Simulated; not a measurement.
A set of 12 reactions (group exchange), with CCSD(T)/CBS values in kJ/mol:

```
                                                                          reaction     ΔE
                                               `CBBOC` + SiH₄ → `COB[SiH3]` + `BC`   -6.0
                           `C[NH][SnH2][O]C` + `C=O` → `C[NH][SnH2][CH]=O` + CH₃OH   53.9
`N#[C][GeH]([F])[Cl]` + `N#CC=C(C#N)C#N` → `N#CC(C#N)=C(C#N)C#N` + `[F][GeH2][Cl]`   61.9
                                       `CSCB(N)F` + `CCCCl` → `NB(F)Cl` + `CCCCSC`  -91.7
                           `N[SiH2][CH2][GeH3]` + CH₄ → `C[SiH2][CH2][GeH3]` + NH₃   52.2
                 `[NH2][AlH][SiH2][TeH]` + CH₃OH → `OC[SiH2][TeH]` + `[NH2][AlH2]`   35.6
             `C[SiH2]B[NH][AlH2]` + `C=C(O)S` → `O/C(S)=[CH]/[AlH2]` + `C[SiH2]BN`   45.8
                          `[F][AlH][SiH2]Cl` + `C=C` → `C=[CH][AlH][SiH2]Cl` + H–F  175.6
                         `[SiH3][SnH2][CH2]Cl` + BH₃ → `[BH2][SnH2][SiH3]` + `CCl`  -19.8
                                       `CCCSCC` + `C#CCCCC` → `C#CCCCCCCC` + `CCS`    1.9
                      `[CH3][GaH][CH3]` + `C#COC=O` → `[CH3][GaH][CH]=O` + `C#COC`  108.4
                                       `BBCCCl` + `CC(O)=S` → `BCC(O)=S` + `BCCCl`   14.7
```

Isolated molecules relaxed with PBE0-D4/def2-TZVP; ΔE leaves out vibrations. CCSD(T)/CBS adds triple-zeta CCSD(T) − MP2 to the extrapolated MP2 energy (def2 sets, frozen cores). This one scheme is used for every species. Functionals use def2-TZVPP. B3LYP here is the variant with VWN-RPA as its local correlation; programs differ in this. Elements past krypton have def2 core potentials. For Ga, Ge, Sn, Te outer-core shells are correlated without core-valence functions, which leaves a few kJ/mol of doubt a bond. Scalar relativity is left out up to krypton. Each species was taken in one conformer, which may not be the lowest.

(1) Give the mean, mean absolute and largest difference (level minus CCSD(T)/CBS, kJ/mol) for: PBE-D4, PBE0-D4, ωB97X-V, B2PLYP, PBE, r2SCAN, B3LYP, HF/def2-TZVPP, MP2/def2-TZVPP, SCS-MP2/def2-TZVPP, CCSD(T)/def2-TZVPP, HF/def2-QZVPP, MP2/def2-QZVPP, CCSD/CBS(def2). (An estimate is asked.)

The largest T1 diagnostic in the set is 0.017, for `CC(O)=S` (customary mark 0.02).

CCSD(T)/CBS is a level of theory with its own doubt, and the functionals carry their triple-zeta basis error, so these figures describe this set and don't rank the functionals.

Answers

(1) The program gave:
```json
{"level": "PBE-D4", "mean": "-3.5", "mean absolute": "8.1", "largest": "-20.0"}
{"level": "PBE0-D4", "mean": "-2.6", "mean absolute": "6.0", "largest": "-11.6"}
{"level": "ωB97X-V", "mean": "-0.2", "mean absolute": "2.1", "largest": "-4.4"}
{"level": "B2PLYP", "mean": "0.0", "mean absolute": "3.3", "largest": "10.3"}
{"level": "PBE", "mean": "-3.2", "mean absolute": "8.0", "largest": "-17.8"}
{"level": "r2SCAN", "mean": "-0.8", "mean absolute": "5.7", "largest": "-11.7"}
{"level": "B3LYP", "mean": "-0.3", "mean absolute": "6.1", "largest": "14.6"}
{"level": "HF/def2-TZVPP", "mean": "3.1", "mean absolute": "7.2", "largest": "20.6"}
{"level": "MP2/def2-TZVPP", "mean": "-1.0", "mean absolute": "3.9", "largest": "9.7"}
{"level": "SCS-MP2/def2-TZVPP", "mean": "-0.2", "mean absolute": "2.9", "largest": "-5.8"}
{"level": "CCSD(T)/def2-TZVPP", "mean": "-0.9", "mean absolute": "1.3", "largest": "-2.9"}
{"level": "HF/def2-QZVPP", "mean": "3.4", "mean absolute": "7.7", "largest": "23.2"}
{"level": "MP2/def2-QZVPP", "mean": "-0.4", "mean absolute": "4.1", "largest": "9.2"}
{"level": "CCSD/CBS(def2)", "mean": "0.6", "mean absolute": "1.7", "largest": "4.6"}
```

Wall times of runs on species here (2 to 25 atoms): PBE-D4/def2-TZVPP single point (47 runs), 0.2 to 8 s each on 2 to 4 threads, plus one NVIDIA H100 GPU for 8 of the runs; PBE0-D4/def2-TZVPP single point (47 runs), 0.15 to 7.5 s each on 2 to 4 threads, plus one NVIDIA H100 GPU for 8 of the runs; CCSD(T)/def2-QZVPP single point (13 runs), 0.75 to 87 s each on 2 threads, plus one NVIDIA H100 GPU for 4 of the runs; MP2/def2-QZVPP single point (34 runs), 3.4 to 61 s each on 2 to 4 threads, plus one NVIDIA H100 GPU for 8 of the runs; CCSD(T)/def2-TZVPP single point (47 runs), 0.25 s to 13 min each on 2 to 4 threads, plus one NVIDIA H100 GPU for 9 of the runs; PBE0-D4/def2-TZVP vibrational analysis (29 runs), 1.2 s to 3.3 min each on 2 to 4 threads, plus one NVIDIA H100 GPU for 2 of the runs. They ran on various AMD EPYC, Arm Neoverse and Intel Xeon processors (where recorded). Some hosts and some GPUs were shared, so the times are rough. The program was a development build.
